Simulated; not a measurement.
# Ligand exchange: C2H5F + B(CH3)2(SiH3) → C2H8Si + B(CH3)2F

Gas-phase species: C2H5F `CCF`, singlet; B(CH3)2(SiH3), singlet; C2H8Si `CC[SiH3]`, singlet; B(CH3)2F, singlet. The partners trade F for SiH3: C–F and B–SiH3 bonds give way to C–SiH3 and B–F.

Shapes, held fixed at every level: PBE0-D4/def2-TZVP. Programs: an electronic-structure code. The zero-point and thermal change to 298 K, harmonic and unscaled (PBE0-D4/def2-TZVP), is +0.9 kJ/mol.

(1) Estimate ΔH(298 K) of this reaction.

Answers

(1) The highest level, CCSD(T)/CBS estimate, gives ΔH(298 K) = -241.8 kJ/mol; the levels span -244.8 to -225.0. The column of differences is taken from that level and isn't an error. No measured value is set beside it here. The CBS estimate extrapolates MP2 from def2-TZVPP and def2-QZVPP and adds CCSD(T) − MP2 in the triple-zeta set, cores frozen.

| level | kind | ΔH(298 K) (kJ/mol) | less CCSD(T)/CBS estimate |
| --- | --- | --- | --- |
| HF/def2-SVP | Hartree–Fock | -244.8 | -3.0 |
| HF/def2-TZVPP | Hartree–Fock | -243.9 | -2.1 |
| PBE-D4/def2-TZVPP | GGA | -225.0 | +16.8 |
| B3LYP-D4/def2-TZVPP | global hybrid | -235.4 | +6.4 |
| BHLYP-D4/def2-TZVPP | global hybrid | -241.7 | +0.1 |
| r2SCAN0-D4/def2-TZVPP | global hybrid | -241.4 | +0.4 |
| CCSD(T)/def2-TZVPP | coupled cluster or CI | -242.2 | -0.4 |
| CCSD(T)/CBS estimate | coupled cluster or CI | -241.8 | 0.0 |

Time and hardware: 32 timed runs behind this (inputs of 8 to 13 atoms) needed 0.85 s to 1.8 min of wall time each (median 3.4 s), on 2 to 4 threads of Arm Neoverse V2 (where recorded). For example: PBE-D4/def2-TZVPP single point (4 runs), 1.2 to 2.5 s each; PBE0-D4/def2-TZVP vibrational analysis (4 runs), 30 s to 1.8 min each. This isn't a like-for-like benchmark. Some hosts were shared, so the times are rough. The program was a development build.
